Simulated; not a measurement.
Ideal-gas functions of BFH3NOSi (`NB1O[SiH]1F`) at 298.15 K and 1 bar, from a frequency run at PBE0-D4/def2-TZVP.

Molar mass 90.93 g/mol, point group C1 (symmetry number 1), electronic degeneracy 1, moments of inertia 42.525, 215.246, 227.244 u Å². Harmonic wavenumbers (cm⁻¹, unscaled): 157, 261, 303, 404, 451, 545, 567, 650, 740, 850, 887, 930, 1160, 1511, 1637, 2257, 3615, 3732.

Use S(trans) = R[1.5 ln M + 2.5 ln T − 1.1517]; rotational temperatures θ = 24.2544 K / I; S(rot) = R[ln(√π/σ · √(T³/θAθBθC)) + 1.5]; for each mode x = 1.438777 ν̃/T, S = R[x/(eˣ − 1) − ln(1 − e⁻ˣ)] and H = RT x/(eˣ − 1); 1 cm⁻¹ = 0.0119627 kJ/mol; R = 8.31446 J/(mol·K).

Question: By hand: the entropy, in J/(mol·K).

Answer: Translation 165.1. Rotation: θ = 0.5704, 0.1127, 0.1067 K, giving 109.0. Vibration, mode by mode: 10.82, 6.92, 5.86, 3.97, 3.32, 2.32, 2.13, 1.55, 1.10, 0.71, 0.62, 0.52, 0.20, 0.05, 0.03, 0.00, 0.00, 0.00, in all 40.1. Electronic 0.0. Sum 314.2 J/(mol·K).

Question: By hand: H − E and G − E in kJ/mol, counted from the electronic energy.

Answer: Zero-point energy ½ × 20657 × 0.0119627 = 123.6; thermal vibration 7.6; translation, rotation and pV give 4 RT = 9.9. H − E = 141.1 kJ/mol, and G − E = 141.1 − 298.15 × 314.2/1000 = 47.4 kJ/mol.

Vibration gives 13 % of the entropy. The sum counts one conformer and one mirror image; others add a mixing term.

Wall-clock times of runs on this molecule (8 atoms): PBE0-D4/def2-TZVP relaxation, 30 s; PBE0-D4/def2-TZVP vibrational analysis, 1.9 min. They ran on 2 threads of Arm Neoverse V2. The hosts were shared, so the times are rough. The program was a development build.
